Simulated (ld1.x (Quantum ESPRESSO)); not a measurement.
Configuration tests for francium (Fr) (TM)

```json
{
  "Element": "francium (Fr)",
  "Generator": "ld1.x (Quantum ESPRESSO) 7.5",
  "Type": "norm-conserving Troullier–Martins (Kleinman–Bylander form)",
  "Functional": "PBE",
  "Relativity": "scalar-relativistic",
  "Frozen core": "[Rn]",
  "Valence charge": "1",
  "Reference configuration": "6d0 7s0.75 7p0.25",
  "Partial waves": "7s (bound): rc 4.20 bohr; 7p (bound): rc 3.80 bohr; 6d (bound, empty): rc 4.20 bohr",
  "Local potential": "all-electron potential smoothed inside 3.75 bohr (lloc = -1)",
  "Core correction": "a·sin(br)/r model core inside 2.60 bohr"
}
```

Energies are relative to the spin-unpolarised reference configuration 6d0 7s0.75 7p0.25; without spin polarisation the order of configurations can differ from experiment. Not all tests gave a result: 1 of 5 tests not solved or not reliable. Left out of the table: 6d0 7s0.5 7p0 (solver errors, printed error -467 meV).

Problem. Give the all-electron excitation energy and the error of the potential for: 6d0 7s1 7p0; 6d0 7s0 7p1; 6d0.5 7s0.5 7p0; 6d1 7s0 7p0.

Solution.

```tsv
valence configuration	charge	ΔE all-electron (eV)	error AE − PS (meV)
6d0 7s1 7p0	0	-0.393	-1.2
6d0 7s0 7p1	0	1.214	-4.0
6d0.5 7s0.5 7p0	0	0.574	-1.4
6d1 7s0 7p0	0	1.534	-3.4
```

Levels in the configuration 6d0.5 7s0.5 7p0:

```
level  all-electron (eV)  pseudo (eV)
   6d             -0.438       -0.437
   7s             -2.368       -2.368
```

Note: ghost states, extra bound levels that the all-electron valence spectrum of the same l lacks: p at -120.1 eV, s at -4.1 eV. A true bound ghost makes a file unfit for plane-wave use.

Timing: the run behind this took 1.4 s on one thread (processor not recorded).
